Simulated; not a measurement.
Reactions of C₃H₂F₄, SMILES `C=C(F)C(F)(F)F`.

Calculated with an electronic-structure code (gas phase, PBE0-D4/def2-TZVP geometries, no zero-point term in ΔE). CBS: MP2 limit from def2 TZ/QZ plus the TZ coupled-cluster correction, frozen cores. This one scheme is used for every species. DFT in def2-TZVPP. One conformer a species, not always the lowest.

| reaction | r2SCAN-D4 (kcal/mol) | MP2/CBS(def2) (kcal/mol) | CCSD(T)/CBS(def2) (kcal/mol) |
| --- | --- | --- | --- |
| `C=C(F)C(F)(F)F` + `O[SiH3]` → `C=C(F)O[SiH3]` + `FC(F)F` | 0.7 | 2.2 | 2.5 |
| `C=C(F)C(F)(F)F` + `OC(F)F` → `FC(F)OC(F)(F)F` + `C=CF` | 6.0 | 7.8 | 7.0 |
| `C=C(F)C(F)(F)F` + CH₃NH₂ → `CNC(F)(F)F` + `C=CF` | -6.3 | -6.0 | -5.8 |
| `C=C(F)C(F)(F)F` + CH₃SH → `C=C(F)SC` + `FC(F)F` | -1.5 | -3.2 | -1.1 |

Largest T1 diagnostic: 0.012, for `C=C(F)C(F)(F)F`.

Wall times of runs on species here: PBE0-D4/def2-TZVP vibrational analysis (9 runs), 7.5 s to 2.9 min each. They ran on 2 to 4 threads of various Arm Neoverse and Intel Xeon processors (where recorded). Some shared hosts; development build.
